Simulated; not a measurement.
Ionisation ladder of plutonium, from Pu I to Pu VII. Each ion is in the ground configuration listed by NIST, and IE = E(next ion) - E(this ion). All-electron calculation, scalar-relativistic Kohn-Sham, BLYP, spin-unpolarised, spherical densities, point nucleus. Program: a radial shooting solver on a logarithmic mesh with Libxc functionals.

| species | configuration | E (hartree) | IE, Delta-SCF (eV) | -e(HOMO) (eV) | HOMO | IE, NIST (eV) | kind | error (eV) |
|---|---|---|---|---|---|---|---|---|
| Pu I | [Rn] 5f6 7s2 | -29572.3510 | 6.294 | 1.751 | 5f | 6.026 | exp. | +0.268 |
| Pu II | [Rn] 5f6 7s1 | -29572.1197 | 11.832 | 7.927 | 5f | 11.5 | semi-emp. | +0.332 |
| Pu III | [Rn] 5f6 | -29571.6849 | 21.482 | 15.064 | 5f | 21.1 | semi-emp. | +0.382 |
| Pu IV | [Rn] 5f5 | -29570.8954 | 35.425 | 28.137 | 5f | 35.0 | semi-emp. | +0.425 |
| Pu V | [Rn] 5f4 | -29569.5936 | 50.832 | 42.861 | 5f | 49 | theory | +1.832 |
| Pu VI | [Rn] 5f3 | -29567.7255 | 81.262 | 58.904 | 5f | 80 | theory | +1.262 |
| Pu VII | [Hg] 5f3 6p5 | -29564.7392 | 94.929 | 73.591 | 5f | 95 | theory | -0.071 |

Reference values: NIST Atomic Spectra Database (exp. = measured, semi-emp. = semi-empirical, theory = theoretical value adopted there). The ionisation energy per charge of the ion left behind rises most, in proportion, at Pu VI ([Rn] 5f3), from 10.166 to 13.544 eV. Against the entries that are not theoretical the mean signed error is +2.6 % and the largest +4.5 %. Spin polarisation and multiplet splitting are left out, so open shells lie too high by an amount that depends on their filling. Spin-orbit splitting is averaged out at the scalar-relativistic level.

Beside tabulated values, note that spin-unpolarised runs miss the spin-polarisation part of the exchange energy of open shells, and scalar-relativistic runs lack spin-orbit coupling.

Timing: 8 timed runs behind this needed 0.17 to 3.1 s of wall time each (median 0.18 s), on one thread (processor not recorded).
